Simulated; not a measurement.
**Nudged elastic band run: ClF2H5W**

Input:

```yaml
crystal:
  periodic: [false, false, false]
  atoms:
    - { symbol: W, position_ang: [-0.048174, 0.251956, 0.032232] }
    - { symbol: H, position_ang: [0.399399, 0.928543, 1.50054] }
    - { symbol: H, position_ang: [1.518065, 0.829248, 0.197912] }
    - { symbol: F, position_ang: [-0.973927, 1.542408, -0.862634] }
    - { symbol: H, position_ang: [-0.788719, -0.316325, 1.41122] }
    - { symbol: Cl, position_ang: [-0.970695, -1.87692, -0.597755] }
    - { symbol: H, position_ang: [1.154446, -0.490609, -0.84813] }
    - { symbol: F, position_ang: [1.188582, -1.487011, 1.22999] }
    - { symbol: H, position_ang: [0.671824, -2.176191, 0.843524] }
basis:
  gaussian: { orbitals: def2-SVP }
hamiltonian:
  xc: pbe0
neb:
  order_check: false
  images: 5
  f_tol: 0.05
  max_iterations: 21
  final_atoms:
    - { symbol: W, position_ang: [0.0852135, -0.57085097, 0.16842695] }
    - { symbol: H, position_ang: [0.40078394, 0.37450341, 1.80874855] }
    - { symbol: H, position_ang: [1.61965928, 0.16783567, -0.04112822] }
    - { symbol: F, position_ang: [-0.39063685, 1.21792772, -0.24226361] }
    - { symbol: H, position_ang: [-1.31970392, -0.20571175, 1.0885289] }
    - { symbol: Cl, position_ang: [-1.09877001, -2.13421202, -1.00473807] }
    - { symbol: H, position_ang: [0.70006509, -0.25858068, -1.38003184] }
    - { symbol: F, position_ang: [1.02334423, -1.86206007, 1.11790446] }
    - { symbol: H, position_ang: [1.13084574, 0.47624768, 1.39145188] }
  initial_path:
    images:
      - { positions_ang: [[-0.048174, 0.251956, 0.032232], [0.399399, 0.928543, 1.50054], [1.518065, 0.829248, 0.197912], [-0.973927, 1.542408, -0.862634], [-0.788719, -0.316325, 1.41122], [-0.970695, -1.87692, -0.597755], [1.154446, -0.490609, -0.84813], [1.188582, -1.487011, 1.22999], [0.671824, -2.176191, 0.843524]] }
      - { positions_ang: [[-0.037773, 0.16592214, 0.02389912], [0.30010581, 0.63244029, 1.69146625], [1.57877584, 0.54796901, 0.10158898], [-0.65270979, 1.6427279, -0.58664579], [-1.10385917, -0.2101174, 0.97598792], [-0.65567033, -2.04978559, -0.37804762], [0.73115507, -0.34196731, -1.13525798], [1.26651184, -1.48263429, 1.03226653], [0.72426473, -1.69945575, 1.18164159]] }
      - { positions_ang: [[-0.02737199, 0.07988828, 0.01556624], [0.20081262, 0.33633758, 1.8823925], [1.63948668, 0.26669003, 0.00526596], [-0.33149258, 1.74304779, -0.31065758], [-1.41899934, -0.1039098, 0.54075585], [-0.34064567, -2.22265118, -0.15834024], [0.30786414, -0.19332561, -1.42238596], [1.34444169, -1.47825758, 0.83454306], [0.77670546, -1.22272049, 1.51975917]] }
      - { positions_ang: [[-0.01697099, -0.00614558, 0.00723335], [0.10151942, 0.04023486, 2.07331875], [1.70019752, -0.01458896, -0.09105707], [-0.01027538, 1.84336769, -0.03466937], [-1.7341395, 0.0022978, 0.10552377], [-0.025621, -2.39551678, 0.06136715], [-0.11542679, -0.04468392, -1.70951393], [1.42237153, -1.47388088, 0.63681959], [0.82914619, -0.74598524, 1.85787676]] }
      - { positions_ang: [[0.01709051, -0.19438071, 0.06096455], [0.20127426, 0.15165771, 1.98512869], [1.67335144, 0.04621925, -0.07441412], [-0.13706253, 1.6348877, -0.10386745], [-1.59599431, -0.06703872, 0.43319215], [-0.38333734, -2.30841519, -0.29400126], [0.15640383, -0.11598284, -1.59968657], [1.28936243, -1.60327394, 0.79718121], [0.9297127, -0.33857427, 1.7024018]] }
      - { positions_ang: [[0.051152, -0.38261584, 0.11469575], [0.3010291, 0.26308056, 1.89693862], [1.64650536, 0.10702746, -0.05777117], [-0.26384969, 1.42640771, -0.17306553], [-1.45784911, -0.13637524, 0.76086052], [-0.74105367, -2.2213136, -0.64936967], [0.42823446, -0.18728176, -1.48985921], [1.15635333, -1.732667, 0.95754284], [1.03027922, 0.06883671, 1.54692684]] }
      - { positions_ang: [[0.0852135, -0.57085097, 0.16842695], [0.40078394, 0.37450341, 1.80874855], [1.61965928, 0.16783567, -0.04112822], [-0.39063685, 1.21792772, -0.24226361], [-1.31970392, -0.20571175, 1.0885289], [-1.09877001, -2.13421202, -1.00473807], [0.70006509, -0.25858068, -1.38003184], [1.02334423, -1.86206007, 1.11790446], [1.13084574, 0.47624768, 1.39145188]] }
```

Run as:

```bash
$ dft run input.yaml --threads 2 --pin off --max-ram 3072MiB --backend cpu --events-out ev --progress --plain --runs-dir out
```

Output, in part (warnings, iteration lines):

```
NEB end point (image 0): max|allowed force component| = 1.469e-2 eV/Å (the criterion of neb.relax_end_points is 1.000e-2)
NEB end point (image 6): max|allowed force component| = 1.498e-2 eV/Å (the criterion of neb.relax_end_points is 1.000e-2)
NEB iter   1: max|band force component| = 6.825e1 eV/Å  barrier→ = 10.8715 eV  barrier← = 11.0261 eV  Δτ_max = 0.2000 Å  (328 SCF iters)
NEB iter   2: max|band force component| = 1.227e1 eV/Å  barrier→ = 6.3941 eV  barrier← = 6.5487 eV  Δτ_max = 0.2000 Å  (232 SCF iters)
NEB iter   3: max|band force component| = 6.704e0 eV/Å  barrier→ = 4.8925 eV  barrier← = 5.0471 eV  Δτ_max = 0.2000 Å  (202 SCF iters)
NEB iter   4: max|band force component| = 1.982e0 eV/Å  barrier→ = 3.9428 eV  barrier← = 4.0974 eV  Δτ_max = 0.2000 Å  (202 SCF iters)
NEB iter   5: max|band force component| = 1.646e0 eV/Å  barrier→ = 3.3993 eV  barrier← = 3.5538 eV  Δτ_max = 0.2000 Å  (189 SCF iters)
NEB iter   6: max|band force component| = 1.625e0 eV/Å  barrier→ = 2.4422 eV  barrier← = 2.5968 eV  Δτ_max = 0.2000 Å  (190 SCF iters)
NEB iter   7: max|band force component| = 1.227e0 eV/Å  barrier→ = 2.0525 eV  barrier← = 2.2070 eV  Δτ_max = 0.1996 Å  (190 SCF iters)
NEB iter   8: max|band force component| = 6.469e0 eV/Å  barrier→ = 1.8517 eV  barrier← = 2.0062 eV  Δτ_max = 0.1013 Å  (192 SCF iters)
NEB iter   9: max|band force component| = 1.078e0 eV/Å  barrier→ = 1.5318 eV  barrier← = 1.6863 eV  Δτ_max = 0.1959 Å  (168 SCF iters)
NEB iter  10: max|band force component| = 1.453e0 eV/Å  barrier→ = 1.3274 eV  barrier← = 1.4820 eV  Δτ_max = 0.1009 Å  (174 SCF iters)
NEB iter  11: max|band force component| = 7.471e-1 eV/Å  barrier→ = 1.4144 eV  barrier← = 1.5689 eV  Δτ_max = 0.1003 Å  (172 SCF iters)
NEB iter  12: max|band force component| = 5.756e-1 eV/Å  barrier→ = 1.5336 eV  barrier← = 1.6882 eV  Δτ_max = 0.0998 Å  (171 SCF iters)
NEB iter  13: max|band force component| = 5.949e-1 eV/Å  barrier→ = 1.6759 eV  barrier← = 1.8305 eV  Δτ_max = 0.1001 Å  (172 SCF iters)
NEB iter  14: max|band force component| = 1.358e0 eV/Å  barrier→ = 1.6822 eV  barrier← = 1.8367 eV  Δτ_max = 0.0507 Å  (172 SCF iters)
NEB iter  15: max|band force component| = 5.872e-1 eV/Å  barrier→ = 1.7269 eV  barrier← = 1.8815 eV  Δτ_max = 0.1004 Å  (176 SCF iters)
NEB iter  16: max|band force component| = 7.728e-1 eV/Å  barrier→ = 1.8880 eV  barrier← = 2.0426 eV  Δτ_max = 0.1000 Å  (177 SCF iters)
NEB iter  17: max|band force component| = 8.848e-1 eV/Å  barrier→ = 2.1028 eV  barrier← = 2.2573 eV  Δτ_max = 0.1000 Å  (179 SCF iters)
NEB iter  18: max|band force component| = 8.253e-1 eV/Å  barrier→ = 2.1645 eV  barrier← = 2.3191 eV  Δτ_max = 0.2000 Å  (177 SCF iters)
NEB iter  19: max|band force component| = 1.588e0 eV/Å  barrier→ = 2.1610 eV  barrier← = 2.3155 eV  Δτ_max = 0.1012 Å  (194 SCF iters)
NEB iter  20: max|band force component| = 1.418e0 eV/Å  barrier→ = 2.2443 eV  barrier← = 2.3988 eV  Δτ_max = 0.1013 Å  (182 SCF iters)
NEB iter  21: max|band force component| = 1.105e0 eV/Å  barrier→ = 2.2199 eV  barrier← = 2.3744 eV  Δτ_max = 0.1000 Å  (184 SCF iters)
Error: NEB band did not converge after 21 iterations: max|band force component| = 1.10e0 eV/Å (threshold 5.0e-2); raise `neb.max_iterations` in a new run, which can start from the last band evaluated (`neb.initial_path`, with `crystal.atoms` and `neb.final_atoms` set to its first and last images), …
```

It did not converge within its limit. The band didn't meet its force threshold, so its energies are provisional: the largest band force was still 1.10 eV/Å, and over the last iterations the top moved between 2.16 and 2.24 eV. Neighbouring images lie up to 2.6 Å apart, so the band is torn or far too coarse. The orbitals stay closed-shell, which can raise the energy where a bond breaks towards radicals; this wasn't checked here.

Final band (atoms are numbered from 1 in the order of the input):

```json
{"image": "0", "path coordinate (Å)": "0.00", "energy (eV)": "0.00", "F8–H9 (Å)": "0.94", "W1–H9 (Å)": "2.66"}
{"image": "1", "path coordinate (Å)": "2.06", "energy (eV)": "1.10", "F8–H9 (Å)": "0.93", "W1–H9 (Å)": "3.14"}
{"image": "2", "path coordinate (Å)": "4.13", "energy (eV)": "1.86", "F8–H9 (Å)": "0.92", "W1–H9 (Å)": "2.61"}
{"image": "3", "path coordinate (Å)": "6.52", "energy (eV)": "2.22", "F8–H9 (Å)": "1.02", "W1–H9 (Å)": "2.43"}
{"image": "4", "path coordinate (Å)": "9.13", "energy (eV)": "-0.04", "F8–H9 (Å)": "2.72", "W1–H9 (Å)": "3.06"}
{"image": "5", "path coordinate (Å)": "11.78", "energy (eV)": "0.27", "F8–H9 (Å)": "3.00", "W1–H9 (Å)": "3.64"}
{"image": "6", "path coordinate (Å)": "14.43", "energy (eV)": "-0.15", "F8–H9 (Å)": "2.36", "W1–H9 (Å)": "1.92"}
```

Run time: 15 min on 2 threads of Intel(R) Xeon(R) Processor @ 2.50GHz (Skylake/Cascade Lake), with other jobs on the host, peak memory 0.26 GiB.
